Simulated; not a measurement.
Reactions of `C[C](=O)[GeH2][F]`.

Calculated with an electronic-structure code (gas phase, PBE0-D4/def2-TZVP geometries, no zero-point term in ΔE). CBS: MP2 limit from def2 TZ/QZ plus the TZ coupled-cluster correction, frozen cores. This one scheme is used for every species, atoms too. DFT in def2-TZVPP. B3LYP here is the variant with VWN-RPA as its local correlation; programs differ in this. Open shells (•) are unrestricted, without spin–orbit coupling. Spin–orbit coupling would lower the free atoms: a little for C, F, O; clearly for Ge. Elements past krypton have def2 core potentials. For Ge, I outer-core shells are correlated without core-valence functions, so the limit isn't a true one: a few kJ/mol of doubt a bond, and 10 to 20 or more in all where bonds break to atoms. Scalar relativity is left out up to krypton. One conformer a species, not always the lowest. Close contacts that the SMILES don't draw, and that count in the energies: Ge···O 2.46 Å in `F[CH]1O[CH2][GeH2]1`.

| reaction | PBE-D4 (kJ/mol) | B3LYP-D4 (kJ/mol) | CCSD(T)/CBS(def2) (kJ/mol) |
| --- | --- | --- | --- |
| `C[C](=O)[GeH2][F]` + HI → `[F][GeH2][I]` + acetaldehyde | -96 | -100 | -102 |
| `C[C](=O)[GeH2][F]` → `CC(=O)F` + `[GeH2]` | 187 | 180 | 198 |
| `C[C](=O)[GeH2][F]` → `F[CH]1O[CH2][GeH2]1` | 194 | 213 | 201 |
| `C[C](=O)[GeH2][F]` + CH₃NH₂ → `C[NH][GeH2][F]` + acetaldehyde | -32 | -39 | -45 |
| `C[C](=O)[GeH2][F]` + H₂ → `[F][GeH3]` + acetaldehyde | -27 | -34 | -35 |
| `C[C](=O)[GeH2][F]` + SiH₄ → `O=[C]([SiH3])[GeH2][F]` + CH₄ | 2 | 3 | 6 |
| `C[C](=O)[GeH2][F]` → 2 C• + F• + Ge• + 5 H• + O• | 3838 | 3733 | 3749 |
| `C[C](=O)[GeH2][F]` → acetaldehyde + `[F][GeH]` | 94 | 81 | 96 |
| `C[C](=O)[GeH2][F]` → `O[C]1(F)[CH2][GeH2]1` | 198 | 224 | 207 |
| `C[C](=O)[GeH2][F]` → `C[C]=O`• + `[F][GeH2]`• | 272 | 265 | 293 |

Largest T1 diagnostic: 0.019, for `C[C]=O`•.

Wall times of runs on species here (2 to 10 atoms): PBE0-D4/def2-TZVPP single point (18 runs), 0.05 to 4.8 s each on 2 to 4 threads; B3LYP-D4/def2-TZVPP single point (18 runs), 0.1 to 6 s each on 2 to 4 threads; CCSD(T)/def2-TZVPP single point (18 runs), 0.1 s to 5.1 min each on 2 to 4 threads, plus one NVIDIA H100 GPU for one of the runs; PBE0-D4/def2-TZVP vibrational analysis (15 runs), 0.15 s to 2.6 min each on 2 to 4 threads. They ran on Arm Neoverse V1 or Intel Xeon Platinum 8259CL (where recorded). Some hosts and some GPUs were shared, and the program was a development build.
